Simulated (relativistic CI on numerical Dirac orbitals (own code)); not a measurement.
**Sensitivity of the levels of Ra LXXII to α and to the nuclear radius**

Computed by Dirac-Coulomb-Breit CI, orbitals from a KLI potential per configuration, derivatives by finite differences, unscaled Slater integrals, QED left out (own radial code, finite nucleus).

Configuration list (outside the closed core [Ne]): 3s2.3p5, 3s2.3p4.3d, 3s.3p6, 3s.3p5.3d, 3s.3p4.3d2, 3p6.3d, 3p5.3d2, 3p4.3d3. Double excitations out of closed p, d and f shells are left out; levels of such configurations are missing from the list, as are those of other unlisted configurations, and high levels can miss mixing partners.

With x = (α/α₀)² − 1 an excitation energy changes as ω = ω₀ + qx; K = 2q/ω₀ is the relative enhancement. Terms are leading LS components, so labels can repeat. The field-shift factor is F = δν/δ⟨r²⟩ for the transition from the lowest level.

Lowest level 3s2.3p5 2P°_3/2.

```
            Level  ω₀ (cm⁻¹)   q (cm⁻¹)      K  F (GHz/fm²)
3s2.3p4.3d 4D_3/2    2365212     219200  0.185         46.5
3s2.3p4.3d 4D_5/2    2434631     225900  0.186         50.4
3s2.3p4.3d 4P_1/2    2443060     230000  0.188           23
3s2.3p4.3d 2F_7/2    2456499     200300  0.163         53.4
3s2.3p4.3d 2D_3/2    2675213     231300  0.173         56.2
3s2.3p4.3d 2F_7/2    3800857  1.678e+06  0.883          129
3s2.3p4.3d 4F_9/2    3820977  1.667e+06  0.873          139
3s2.3p4.3d 2P_1/2    3910247  1.715e+06  0.877         31.7
3s2.3p4.3d 2D_5/2    4123358    1.7e+06  0.824          130
3s2.3p4.3d 2P_3/2    4200343  1.711e+06  0.815          133
3s2.3p4.3d 2D_5/2    4247522  1.713e+06  0.807          113
  3s2.3p5 2P°_1/2    6570848  8.879e+06    2.7        -3150
    3s.3p6 2S_1/2    8621381  9.419e+06   2.19       -21800
```

At this charge energies of transitions that change n are usually good to better than 1 %, and those within a shell (Δn = 0) to a few per cent.
